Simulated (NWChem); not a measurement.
Isomers of C₂H₅FOSi, each optimised at PBE0/def2-SVP with NWChem, gas phase unless a solvent is named. Flexible species stand in one conformer each, which need not be the lowest.  Relative energies count from the lowest isomer at each level and are electronic, without zero-point energy, on those geometries.

A: F[Si@H]1CCO1
B: F[SiH]1COC1
C: F[C@@H]1CO[SiH2]1
D: F/C=C/O[SiH3]

| quantity | A | B | C | D |
|---|---|---|---|---|
| relative energy, B3LYP/def2-TZVP (kcal/mol) | 0.0 | 42.9 | 60.9 | [?] |
| relative energy, PBE0/def2-TZVP (kcal/mol) | 0.0 | 42.9 | 60.6 | [?] |
| relative energy, CAM-B3LYP/def2-TZVP (kcal/mol) | 0.0 | 43.9 | 61.5 | [?] |
| dipole (D), PBE0/def2-SVP | 2.44 | 0.37 | 1.31 | [?] |
| SMD solvation free energy in water, PBE0/def2-SVP (kcal/mol) | -2.7 | -1.8 | -2.5 | [?] |

**Question.** Complete the blanks.

**Answer.** 
- relative energy, B3LYP/def2-TZVP (kcal/mol), D: 61.3
- relative energy, PBE0/def2-TZVP (kcal/mol), D: 66.7
- relative energy, CAM-B3LYP/def2-TZVP (kcal/mol), D: 63.7
- dipole (D), PBE0/def2-SVP, D: 1.65
- SMD solvation free energy in water, PBE0/def2-SVP (kcal/mol), D: 1.2
